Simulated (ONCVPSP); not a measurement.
**Before and after: ONCV potential for Bk**

ONCVPSP 4.0.1 input, shortened (lines: element, Z, core and valence counts, functional; n l f; lmax; l rc ep ncon nbas qcut; lloc lpopt rc5 dvloc0; l nproj debl; icmod fcfact rcfact), LDA (Perdew-Wang 92), scalar-relativistic:

```
  Bk 97.00   13    4  -001012      upf
    1    0    2.00
    2    0    2.00
    2    1    6.00
    3    0    2.00
    3    1    6.00
    3    2   10.00
    4    0    2.00
    4    1    6.00
    4    2   10.00
    4    3   14.00
    5    0    2.00
    5    1    6.00
    5    2   10.00
    5    3    9.00
    6    0    2.00
    6    1    6.00
    7    0    2.00
    3
    0    2.15    0.00    3    7    7.00
    1    1.80    0.00    3    7    5.30
    2    2.25    0.07    4    7    4.40
    3    1.20    0.00    4    9   13.40
    4    5    1.00    2.00
    0    2    0.50
    1    2    3.30
    2    2    2.30
    3    2    1.40
    1    0.75    0.00
```

In the d channel the program set the typed energies aside and used 0.050, 2.350 Ha.

Change: s: qcut 4.8; p: qcut 3.6; d: qcut 3; f: qcut 9.1.

Cutoffs: the cutoffs (Ha) at which the residual kinetic energy of the hardest occupied pseudo-wave falls to 1 and 0.1 mHa per electron; they do not see the model core or the augmentation charge, which bear on the density cutoff. Errors are all-electron minus pseudo energies relative to the spin-unpolarised reference configuration.

How do hardness, ghosts and transferability respond?

The potential gets harder (69 Ha and 79 Ha → 221 Ha and 253 Ha); both files keep a bound ghost (p, s); of the 4 tests that both files solve, the error grows in 1 and shrinks in 0 by more than 15 % and 0.3 meV (median size 9.7 → 17.6 meV); the range in which the s phases agree narrows (upper end at the end of the scan → 3.9).

```tsv
quantity	base	changed
cutoff, loose	69 Ha	221 Ha
cutoff, tight	79 Ha	253 Ha
loose cutoff by channel	s 15 Ha, p 13 Ha, f 69 Ha	s 8.4 Ha, p 41 Ha, f 221 Ha
bound ghosts	s, p	s, p
GHOST(+) flags under 300 eV	d at 72.5 eV	d at 75.5 eV
error for 5f9 6s2 6p6 7s1, meV [ΔE 6.78 eV]	-5.1	-4.9
error for 5f9 6s2 6p6 7s0, meV [ΔE 19.22 eV]	-14	-13
error for 5f8 6s2 6p6 7s0, meV [ΔE 44.07 eV]	+5.8	+22
error for 5f9 6s2 6p5 7s2, meV [ΔE 28.80 eV]	-69	-67
s: phases at 2.18 bohr within 0.05 rad from the reference energy up to (Ha; the scan ends near 5)	to the end of the scan	3.9
p: phases at 1.83 bohr within 0.05 rad from the reference energy up to (Ha; the scan ends near 5)	to the end of the scan	to the end of the scan
d: phases at 2.28 bohr within 0.05 rad from the reference energy up to (Ha; the scan ends near 5)	2.6	2.7
f: phases at 1.22 bohr within 0.05 rad from the reference energy up to (Ha; the scan ends near 5)	to the end of the scan	to the end of the scan
rms error of d²Exc/dni dnj with the model core, mHa	0.59	1.31
```

 A true bound ghost makes a file unfit for plane-wave use even where its test errors are small: the radial tests pick states by their node count and pass the ghost by.

Cost: two timed runs behind this took 7.7 s of wall time each, on one thread (processor not recorded).
